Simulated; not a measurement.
Species: Bk6+. Configuration: [Rn] 5f5.

Method: Dirac Kohn-Sham, PBEsol, spin-unpolarised, spherical densities, finite nucleus; open shells fill j = l - 1/2 first; Fermi nuclear charge, rms radius 5.82 fm (estimated from 0.836 A^(1/3) + 0.57 fm); computed with a radial shooting solver on a logarithmic mesh with Libxc functionals.

Energy parts (eV):
| part | energy |
|---|---|
| total | -875768.21 |
| kinetic | 1104210.57 |
| electron-nucleus | -2282455.31 |
| Hartree | 316566.04 |
| exchange-correlation | -14089.51 |

Orbitals (lengths in bohr, moments of r in powers of bohr; <r^-3> diverges for s and p1/2; r(max) is where P^2 peaks):
| orbital | occ. | eigenvalue (eV) | <r^4> | r(max) | <r^2> | <r^-3> |
|---|---|---|---|---|---|---|
| 1s1/2 | 2 | -131741.9 | 1.475e-07 | 0.007364 | 0.0002250 | - |
| 2s1/2 | 2 | -25182.17 | 0.00001945 | 0.04473 | 0.003284 | - |
| 2p1/2 | 2 | -24364.68 | 0.00001090 | 0.03138 | 0.002230 | - |
| 2p3/2 | 4 | -19371.47 | 0.00002261 | 0.04099 | 0.003389 | 42890 |
| 3s1/2 | 2 | -6527.471 | 0.0006901 | 0.1266 | 0.02128 | - |
| 3p1/2 | 2 | -6146.719 | 0.0005777 | 0.1167 | 0.01898 | - |
| 3p3/2 | 4 | -4980.403 | 0.0009815 | 0.1357 | 0.02504 | 10890 |
| 3d3/2 | 4 | -4375.471 | 0.0006123 | 0.1039 | 0.01865 | 1949 |
| 3d5/2 | 6 | -4146.220 | 0.0007100 | 0.1088 | 0.02025 | 1451 |
| 4s1/2 | 2 | -1775.833 | 0.01363 | 0.2810 | 0.09756 | - |
| 4p1/2 | 2 | -1599.951 | 0.01365 | 0.2762 | 0.09652 | - |
| 4p3/2 | 4 | -1287.566 | 0.02192 | 0.3124 | 0.1228 | 2960 |
| 4d3/2 | 4 | -1007.630 | 0.02227 | 0.2993 | 0.1205 | 503.2 |
| 4d5/2 | 6 | -951.2641 | 0.02528 | 0.3094 | 0.1286 | 363.9 |
| 4f5/2 | 6 | -582.5669 | 0.02454 | 0.2597 | 0.1184 | 92.91 |
| 4f7/2 | 8 | -567.2192 | 0.02606 | 0.2640 | 0.1223 | 86.32 |
| 5s1/2 | 2 | -468.1173 | 0.2272 | 0.5751 | 0.4035 | - |
| 5p1/2 | 2 | -396.5986 | 0.2643 | 0.5880 | 0.4317 | - |
| 5p3/2 | 4 | -317.2231 | 0.4249 | 0.6604 | 0.5474 | 750.5 |
| 5d3/2 | 4 | -211.5459 | 0.6527 | 0.7023 | 0.6632 | 109.4 |
| 5d5/2 | 6 | -199.5111 | 0.7463 | 0.7250 | 0.7089 | 78.03 |
| 6s1/2 | 2 | -129.6281 | 4.352 | 1.184 | 1.769 | - |
| 6p1/2 | 2 | -106.4527 | 6.090 | 1.266 | 2.078 | - |
| 6p3/2 | 4 | -90.4372 | 9.838 | 1.434 | 2.649 | 149.8 |
| 5f5/2 | 5 | -83.0960 | 2.681 | 0.8576 | 1.250 | 11.97 |
| 5f7/2 | 0 | -81.1942 | 2.886 | 0.8723 | 1.297 | 10.97 |
| 6d3/2 | 0 | -60.8713 | 22.65 | 1.716 | 3.974 | 17.26 |
| 6d5/2 | 0 | -58.9741 | 25.40 | 1.771 | 4.214 | 12.41 |
| 7s1/2 | 0 | -53.2556 | 66.16 | 2.431 | 7.007 | - |

The highest occupied level is 5f5/2 at -83.096 eV. For comparison, the ionisation energy in NIST's Atomic Spectra Database is 90 eV (theoretical). In exact Kohn-Sham theory the highest level is minus the ionisation energy, but local and semilocal functionals leave it too shallow, through self-interaction and a potential that decays too fast; potentials with the right tail come closer. The density falls to 0.001 e/bohr^3 at r = 3.03 bohr. The electron density at the nucleus is 9.44e+06 e/bohr^3.

Beside tabulated values, note that spin-unpolarised runs miss the spin-polarisation part of the exchange energy of open shells.

Timing: the run behind this needed 0.14 s of wall time on one thread (processor not recorded).
